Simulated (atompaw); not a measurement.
## Varying the PAW (atompaw) potential for At

Base potential:

```json
{
  "Element": "astatine (At)",
  "Generator": "atompaw 4.2.0.5",
  "Type": "PAW",
  "Functional": "PBEsol",
  "Relativity": "scalar-relativistic",
  "Frozen core": "[Xe] 4f14",
  "Valence charge": "17",
  "Reference configuration": "5d10 6s2 6p3 (charge +2)",
  "Partial waves": "6s (bound): rc 1.75 bohr; 6s channel at -2.25 Ry: rc 1.75 bohr; 6p (bound): rc 1.75 bohr; 6p channel at -0.55 Ry: rc 1.75 bohr; 5d (bound): rc 1.75 bohr; 5d channel at -0.4 Ry: rc 1.15 bohr",
  "Local potential": "ultrasoft scheme with l = 3 at 1 Ry, radius 1.50 bohr",
  "Core correction": "smooth core density matched at 1.65 bohr",
  "Augmentation charge": "sinc compensation charge, radius 1.30 bohr; PAW radius 1.75 bohr; waves and projectors: custom polynom2 7 10 vanderbiltortho"
}
```

All-electron outer shells of the reference configuration (PBEsol, scalar-relativistic, ld1.x):

```
shell  level (eV)  outermost node (bohr)  outermost maximum (bohr)
   5p     -135.94                   0.46                      0.81
   5d      -58.65                   0.49                      0.97
   6s      -37.34                   0.93                      1.68
   6p      -23.14                   1.07                      2.08
```

Cutoffs, loose and tight: the cutoffs (Ry, on a coarse ladder) from which the occupation-weighted sum of valence levels, in a spherical-Bessel basis at the reference potential, stays within 10 and 1 mRy of its value at 400 Ry. They see the waves, projectors and local potential, not the compensation charge or the core. A dash means not determined.

A true bound ghost makes a file unfit for plane-wave use even where its test errors are small: the radial tests pick states by their node count and pass the ghost by.

| change | outcome | cutoff, loose | cutoff, tight | bound ghosts |
| --- | --- | --- | --- | --- |
| base | generated | 80 Ry | 260 Ry | s, p, d |
| functional LDA (PW92) | generated | 80 Ry | 230 Ry | s, p, d |
| core correction smooth core density matched at 1.74 bohr | generated | 80 Ry | 260 Ry | s, p, d |
| all radii scaled by about 0.82 (s 1.44, p 1.44, d 1.44 bohr); local potential ultrasoft scheme with l = 3 at 1 Ry, radius 1.24 bohr; augmentation sinc compensation charge, radius 1.08 bohr; PAW radius 1.44 bohr; waves and projectors: custom polynom2 7 10 vanderbiltortho; core correction smooth core density matched at 1.36 bohr | generated | 300 Ry | over 300 Ry | s, p, d |
| augmentation sinc compensation charge, radius 1.30 bohr; PAW radius 1.75 bohr; waves and projectors: custom polynom vanderbiltortho | generated | 50 Ry | 90 Ry | s, p, d |
| augmentation sinc compensation charge, radius 1.30 bohr; PAW radius 1.75 bohr; waves and projectors: custom rrkj gramschmidtortho | generated | 40 Ry | 80 Ry | s, p |
| reference 5d10 6s2 6p4.75 | generated | 80 Ry | 260 Ry | s, p, d |
| wave 6p channel at -0.55 Ry: rc 1.75 bohr becomes 6p channel at 0.76 Ry: rc 1.75 bohr | generated | 80 Ry | 260 Ry | s, p, d |

Run times: 8 timed runs behind this needed 9.3 to 10 s of wall time each (median 9.6 s), on one thread (processor not recorded).
